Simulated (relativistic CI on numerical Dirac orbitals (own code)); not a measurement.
# Radial parameters of Sg39+

These numbers are calculated, not measured: Dirac-Coulomb-Breit CI, orbitals from a KLI potential per configuration, a model potential for QED, unscaled Slater integrals (own radial code, finite nucleus).

Slater integrals F^k, G^k are unscaled and averaged over j, outside the closed core [Kr] 4d10; ζ comes from projecting the Hamiltonian with its Breit term on Σ l·s of the shell.

- 4f14 5s2 5p5: ζ(5p) = 962840 cm⁻¹; <r>(5p) = 0.5194, <r^2>(5p) = 0.3027 (bohr units).
- 4f14 5s2 5p4 5d: F^2(5p,5p) = 199590, ζ(5p) = 964230, F^2(5p,5d) = 189630, G^1(5p,5d) = 233700, G^3(5p,5d) = 149790, ζ(5d) = 99045 cm⁻¹; <r>(5p) = 0.5192, <r^2>(5p) = 0.3025, <r>(5d) = 0.5592, <r^2>(5d) = 0.3519 (bohr units).
- 4f14 5s2 5p4 5f: F^2(5p,5p) = 199550, ζ(5p) = 965360, F^2(5p,5f) = 181670, G^2(5p,5f) = 168790, G^4(5p,5f) = 118720, ζ(5f) = 18435 cm⁻¹; <r>(5p) = 0.5192, <r^2>(5p) = 0.3025, <r>(5f) = 0.5826, <r^2>(5f) = 0.3851 (bohr units).

Averages of the first 10 configurations, taken without configuration mixing, which lowers the lowest level and can move excited configurations by several eV; other configurations of the list can lie among them:

| Configuration | Parity | States | Average energy above the lowest level (eV) |
| --- | --- | --- | --- |
| 4f14 5s2 5p5 | odd | 6 | 60.4 |
| 4f14 5s 5p6 | even | 2 | 288.7 |
| 4f14 5s2 5p4 5d | even | 150 | 288.6 |
| 4f14 5s2 5p4 5f | odd | 210 | 494.1 |
| 4f14 5s 5p5 5d | odd | 120 | 513.4 |
| 4f14 5s2 5p4 5g | even | 270 | 676.7 |
| 4f14 5s 5p5 5f | even | 168 | 719.3 |
| 4f13 5s2 5p6 | odd | 14 | 562.2 |
| 4f14 5s2 5p3 5d 5f | even | 2800 | 723.1 |
| 4f14 5s 5p5 5g | odd | 216 | 901.9 |

Cost: the run behind this needed 1.9 s (wall time) on one thread of Arm Neoverse N1. The host was shared with other jobs.
